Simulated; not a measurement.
All-electron atom: Ca5+ in [Ne] 3s2 3p2.5 3d0.5 (fractional occupations, a model configuration). All-electron calculation, non-relativistic Kohn-Sham, SCAN, spin-polarised, spherical densities, point nucleus; open shells are filled with parallel spins first; meta-GGA in the generalised Kohn-Sham scheme. Program: a radial shooting solver on a logarithmic mesh with Libxc functionals.

Unscreened Slater integrals over Kohn-Sham orbitals (eV). They are taken over the spin-up orbitals.

| integral | value |
|---|---|
| F0(3d,3d) | 20.860 |
| F2(3d,3d) | 10.427 |
| F4(3d,3d) | 6.6650 |
| F0(3d,3p) | 21.312 |
| F2(3d,3p) | 10.663 |
| G1(3d,3p) | 13.057 |
| G3(3d,3p) | 8.1745 |
| F0(3d,3s) | 21.723 |
| G2(3d,3s) | 10.203 |
| F0(3d,2p) | 27.582 |
| F2(3d,2p) | 5.4622 |
| G1(3d,2p) | 3.9617 |
| G3(3d,2p) | 2.2415 |
| F0(3p,3p) | 21.947 |
| F2(3p,3p) | 11.250 |
| F0(3p,3s) | 22.357 |
| G1(3p,3s) | 15.030 |
| F0(3p,2p) | 29.447 |
| F2(3p,2p) | 5.9886 |
| G0(3p,2p) | 2.4221 |
| G2(3p,2p) | 2.4993 |
| F0(3s,3s) | 22.807 |
| F0(3s,2p) | 30.055 |
| G1(3s,2p) | 2.5584 |
| F0(2p,2p) | 76.245 |
| F2(2p,2p) | 35.704 |

Derived for the open shells (J is the average intra-shell exchange parameter used in DFT+U). 3p: J = F2/5 = 2.250 eV. 3d: Racah B = F2/49 - 5 F4/441 = 0.1372 eV, C = 35 F4/441 = 0.5290 eV, C/B = 3.85, F4/F2 = 0.639, J = (F2 + F4)/14 = 1.221 eV.

Cost: the calculation behind this took 0.27 s of wall time on one thread (processor not recorded).
